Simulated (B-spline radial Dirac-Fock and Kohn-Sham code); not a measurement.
Auger decay of the L3 hole in Mc

System: the Mc atom in the configuration 1s2 2s2 2p6 3s2 3p6 3d10 4s2 4p6 4d10 4f14 5s2 5p6 5d10 5f14 6s2 6p6 6d10 7s2 7p3 (predicted ground configuration).

Input of the calculation (task.json; shells as n, l, electrons):

```json
{"items": [{
  "Z": 115,
  "q": 0,
  "cfg": [[1, 0, 2], [2, 0, 2], [2, 1, 6], [3, 0, 2], [3, 1, 6], [3, 2, 10], [4, 0, 2], [4, 1, 6], [4, 2, 10], [4, 3, 14], [5, 0, 2], [5, 1, 6], [5, 2, 10], [5, 3, 14], [6, 0, 2], [6, 1, 6], [6, 2, 10], [7, 0, 2], [7, 1, 3]],
  "A": 290,
  "rrms": 6.1036,
  "do": ["binding", "quiet", "decay"],
  "holes": ["K", "L1", "L2", "L3", "M1", "M2", "M3", "M4", "M5", "N1", "N2", "N3", "N4", "N5", "N6", "N7"]
}]}
```

Run with: `python xray_run.py task.json out`

The computed values come from a radial atomic solver: independent-particle rates on relativistic LDA orbitals of the hole state (multipoles up to L = 3, Coulomb Auger matrix elements, transition energies from Dirac-Fock). Kinetic energies are configuration averages from the vacuum level; the two-hole energies are estimated from single-hole states.

```
transition  kinetic energy (eV)  width (meV)  share (%)
   L3-M1M3               9292.3          215        3.5
   L3-M2M3               9806.1          370        6.0
   L3-M1M5              10595.3          171        2.8
   L3-M3M3              12869.1          335        5.4
   L3-M3M4              13684.1          389        6.3
   L3-M3M5              14193.3          422        6.8
   L3-M4M5              14993.8          933       15.1
   L3-M5M5              15499.5          547        8.8
   L3-M5N4              20382.1          202        3.3
   L3-M5N5              20525.3          230        3.7
```

The listed channels hold 62 % of the non-radiative rate. Summed by principal shells, of 6.19 eV in all: LMM 58.2 %, LMN 28.2 %, LMO 7.2 %, LNN 3.1 %, LNO 1.6 %, LMP 1.1 %.
